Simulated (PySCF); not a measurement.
The PySCF input:
```python
from pyscf import gto, scf

mol = gto.M(
    atom='''
B     0.109600    0.054480    0.167649
C     1.349719    0.267344   -0.788501
C     1.182057   -0.089744   -2.266393
H     2.214754   -0.275341   -0.394563
H     1.632943    1.324184   -0.719343
H     0.379117    0.489177   -2.715729
H     0.945406   -1.145521   -2.378715
H     2.096808    0.112688   -2.821453
C    -1.355042   -0.205695   -0.378955
C    -2.043023    1.139150   -0.670997
H    -1.971869   -0.741091    0.346417
H    -1.363312   -0.791903   -1.299432
H    -1.490296    1.698357   -1.422224
H    -2.094965    1.744766    0.231117
H    -3.055621    0.980659   -1.036904
C     0.341278    0.140640    1.736088
C     0.495445   -1.272201    2.323579
H    -0.502159    0.617165    2.241404
H     1.235332    0.711156    1.997752
H     1.352923   -1.776097    1.883051
H    -0.390019   -1.870002    2.120280
H     0.640357   -1.227561    3.401171
''',
    basis='pcseg-1',
    charge=0,
    spin=2,
    verbose=4,
)

mf = scf.ROHF(mol)
mf = mf.density_fit(auxbasis='def2-universal-jkfit')
mf.kernel()
```

Question: Predict the total energy from DF-HF/pcseg-1 in PySCF.

Answer: -260.345247 Ha

Question: Estimate the dipole moment that DF-HF/pcseg-1 returns for this input.

Answer: 2.97 D

Question: Predict the Mulliken (on the basis functions themselves) charges in atom order from DF-HF/pcseg-1.

Answer: B1 0.35, C2 -0.50, C3 -0.20, H4 0.08, H5 0.09, H6 0.09, H7 0.09, H8 0.10, C9 -0.45, C10 -0.23, H11 0.09, H12 0.12, H13 0.09, H14 0.08, H15 0.08, C16 -0.30, C17 -0.25, H18 0.15, H19 0.15, H20 0.13, H21 0.13, H22 0.11

Question: Give the number of basis functions at the level DF-HF/pcseg-1.

Answer: 173

These values belong to a triplet of triethylborane, an excited state: the molecule's ground state is a closed-shell singlet. The triplet on which the SCF converged isn't shown to be the lowest one.
